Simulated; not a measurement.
Species: Am59+. Configuration: [Kr]. All-electron calculation, scalar-relativistic Kohn-Sham, LDA (Slater exchange, VWN5 correlation), spin-polarised, spherical densities, finite nucleus; Fermi nuclear charge, rms radius 5.9048 fm. Program: a radial shooting solver on a logarithmic mesh with Libxc functionals.

Radial electron density D(r) = 4 pi r^2 rho(r):

r (bohr)   D(r) (e/bohr)
0.0007532          18.11
0.0009576          24.69
0.001217           33.26
0.001535           43.76
0.001952           57.10
0.002461           72.32
0.003129           89.83
0.003946           107.2
0.005016           123.3
0.006377           134.8
0.008042           138.8
0.01022            135.0
0.01289            126.9
0.01639            121.9
0.02083            129.9
0.02628            152.6
0.0334             178.7
0.04212            184.8
0.05355            162.5
0.06808            137.9
0.08585            145.5
0.1091             167.8
0.1376             147.8
0.175              88.09
0.2207             54.02
0.2805             46.21
0.3566             26.93
0.4497             7.337
0.5717            0.7122
0.721            0.02374
0.9166         0.0001640

D(r) has 3 maxima, at r = 0.00804, 0.0395, 0.114 bohr, and minima at 0.0164, 0.0726 bohr, inside which lie 1.83, 10.71 electrons.

Timing: the run behind this took 0.16 s of wall time on one thread (processor not recorded).
